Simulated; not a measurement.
The numbers below are computed, except where a source is named.
Numerical settings for neutral oganesson, [Rn] 5f14 6d10 7s2 7p6. Level of theory: scalar-relativistic Kohn-Sham, BLYP, spin-polarised, spherical densities, finite nucleus; Fermi nuclear charge, rms radius 6.14 fm (estimated from 0.836 A^(1/3) + 0.57 fm) (a radial shooting solver on a logarithmic mesh with Libxc functionals). The defaults (mesh step 0.008 in ln r, mesh end at 40 bohr or more with all orbitals vanishing there, Anderson mixing 0.5 over 9 steps, residual threshold near 1e-9 with the energy settled to 1e-9 hartree or 1e-11 of itself, here a cap of 90 iterations) give E = -54159.003 hartree and 7p at -6.947 eV in 14 iterations. Run on one thread of a shared host, so times are rough (Intel(R) Xeon(R) Platinum 8488C): 0.4 s of CPU time, 0.4 s wall, 14 iterations on 2440 mesh points. Changes against that run (0 stands for a change within the tolerance of the run):

| setting | iterations | converged | E (mhartree) | e(7p) (meV) | CPU (s) |
|---|---|---|---|---|---|
| mesh step in ln r 0.03 | 14 | yes | +0.0696 | 0 | 0.13 |
| mesh step in ln r 0.2 | 4 | no | diverged | - | 0.02 |
| mesh step in ln r 0.08 | 4 | no | diverged | - | 0.04 |
| mesh end (bohr) 2 | 90 | no | +2.84e+04 | +1.04e+05 | 3.2 |
| mesh end (bohr) 1 | 90 | no | +7.11e+05 | +1.59e+06 | 5 |
| residual threshold 1e-16 | 90 | no | 0 | 0 | 1.1 |
| residual threshold 1e-13 | 38 | yes | 0 | 0 | 0.63 |
| mixing 0.01 | 26 | yes | 0 | 0 | 0.69 |
| linear mixing, mixing 0.8 | 79 | yes | 0 | 0 | 2 |
| linear mixing, mixing 1 | 90 | no | +1.49e+06 | +6.96e+03 | 7.5 |
| mixing history 3 | 16 | yes | 0 | 0 | 0.45 |
| iteration cap 3 | 3 | no | -1.18e+03 | -679 | 0.13 |

No run marked as converged misses the energy by more than 1 mhartree. A mesh that ends early acts as a hard wall.
